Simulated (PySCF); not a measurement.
CH₅AlClN. Atoms are numbered in the order given.

```xyz
9

Al    -0.0702    -0.3936     0.0000
Cl     0.2199     1.7081     0.0000
C      1.4539    -1.6008     0.0000
H      2.0891    -1.4283     0.8852
H      1.1519    -2.6608     0.0000
H      2.0891    -1.4283    -0.8852
N     -1.7524    -0.9381     0.0000
H     -2.0530    -1.9082     0.0000
H     -2.5606    -0.3228     0.0000
```

Geometry: B3LYP-D3(BJ)/def2-SVP. Other conformers were not sampled.

All values below come from HF/def2-TZVP in PySCF.

ESP charges are fitted to the potential on shells at 1.4 to 2.0 van der Waals radii. Atomic charges (e):

```tsv
atom	Mulliken	Löwdin	meta-Löwdin	ESP fit	IAO
Al1	0.87	-0.19	1.03	1.15	1.21
Cl2	-0.37	0.23	-0.40	-0.40	-0.42
C3	-0.62	-0.48	-0.63	-0.74	-0.79
H4	0.13	0.13	0.11	0.13	0.14
H5	0.12	0.13	0.11	0.17	0.13
H6	0.13	0.13	0.11	0.13	0.14
N7	-0.76	-0.28	-0.79	-1.32	-0.94
H8	0.25	0.16	0.23	0.44	0.26
H9	0.26	0.16	0.23	0.43	0.27
```
